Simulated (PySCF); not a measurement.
Several molecules and their computed UV-vis stick spectra, shuffled. Theory: TDDFT CAM-B3LYP/def2-SVPD, vertical, gas phase, core orbitals frozen in the response (PySCF). Geometries: GFN2-xTB; one conformer of each isolated species. Triplets are in the Tamm–Dancoff approximation.

A. `CNC` (C2H7N)
B. `O=C1CO[C@@H](CS)[SiH2]1` (C4H8O2SSi)
C. `C#Cc1pc(C)oc1C#N` (C7H4NOP)

Lowest singlet levels (six at most, fewer where fewer were computed) with oscillator strengths:

1. 389 nm (f 0.000); 224 nm (f 0.001); 217 nm (f 0.009); 214 nm (f 0.003); 206 nm (f 0.044); 198 nm (f 0.041); T1 2.59 eV
2. 262 nm (f 0.167); 247 nm (f 0.036); 244 nm (f 0.000); 229 nm (f 0.304); 215 nm (f 0.001); 211 nm (f 0.198); T1 2.94 eV
3. 209 nm (f 0.002); 174 nm (f 0.039); 174 nm (f 0.004); 154 nm (f 0.046); 152 nm (f 0.064); 141 nm (f 0.010); T1 5.70 eV

**Question.** Match each spectrum to its molecule.

**Answer.** 1 = B, 2 = C, 3 = A.
- A: S1 at 5.93 eV, HOMO→LUMO (88%), HOMO→LUMO+2 (10%); Löwdin shares by element: HOMO nitrogen 61%, carbon 20%, hydrogen 5% or more; LUMO carbon 49%, hydrogen 16% or more (atoms not listed hold the other 35%); HOMO -7.83 and LUMO 1.45 eV; point group Cs.
- B: S1 at 3.18 eV, HOMO→LUMO (92%); Löwdin shares by element: HOMO oxygen 48%, carbon 15% or more, silicon 13% (atoms not listed hold the other 24%); LUMO carbon 44% or more, oxygen 28% or more, silicon 12% (atoms not listed hold the other 15%); HOMO -8.12 and LUMO -0.44 eV.
- C: S1 at 4.73 eV, HOMO→LUMO (90%); Löwdin shares by element: HOMO carbon 40% or more, phosphorus 14%, nitrogen 10% (atoms not listed hold the other 35%); LUMO carbon 33% or more, nitrogen 13%, oxygen 11% (atoms not listed hold the other 43%); HOMO -8.41 and LUMO -1.06 eV.

Run times: 3 timed runs behind this (TDDFT CAM-B3LYP/def2-SVPD; inputs of 10 to 16 atoms) needed 6.8 s to 2.5 min of wall time each, on one thread of Arm Neoverse V2 (where recorded). Some hosts were shared, so the times are rough.
